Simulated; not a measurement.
Frontier orbitals of C2HF3Hf (`C#[C][Hf]([F])([F])[F]`).

Charge 0, multiplicity 1. Correlated methods include outer-core shells of Hf, which these sets cover unevenly. Hf: def2 effective core potential. Geometry: relaxed with PBE0-D4/def2-TZVP. Basis def2-TZVPP.

| functional | HOMO (eV) | LUMO (eV) | gap (eV) |
| --- | --- | --- | --- |
| LDA (SPW92) | -7.76 | -2.83 | 4.93 |
| PBE | -7.51 | -2.52 | 4.99 |
| revPBE | -7.42 | -2.39 | 5.03 |
| r2SCAN | -7.77 | -2.33 | 5.44 |
| B97M-V | -7.70 | -2.29 | 5.41 |
| PBE0 | -8.74 | -1.68 | 7.06 |
| B3LYP | -8.49 | -1.92 | 6.57 |
| r2SCAN0 | -8.92 | -1.58 | 7.34 |
| ωB97X-V | -11.09 | 0.53 | 11.62 |
| ωB97M-V | -10.97 | 0.41 | 11.38 |

A quarter of exact exchange (PBE0) shifts PBE's HOMO by −1.23 eV and its LUMO by +0.83 eV; full exchange at long range (ωB97M-V) shifts them by −3.47 and +2.93 eV. The gap opens from 4.99 to 11.38 eV, since occupied levels lose self-interaction and empty ones feel all the electrons. A positive LUMO is unbound and depends on the basis.

B3LYP here is the variant with VWN-RPA as its local correlation; programs differ in this.

Wall-clock times of runs on this molecule (7 atoms): PBE0-D4/def2-TZVPP single point, 2.7 s; B97M-V/def2-TZVPP single point, 10 s; wB97M-V/def2-TZVPP single point, 11 s; PBE0-D4/def2-TZVP vibrational analysis, 1.7 min. They ran on 4 threads of Arm Neoverse V1. The hosts were shared, and the program was a development build.
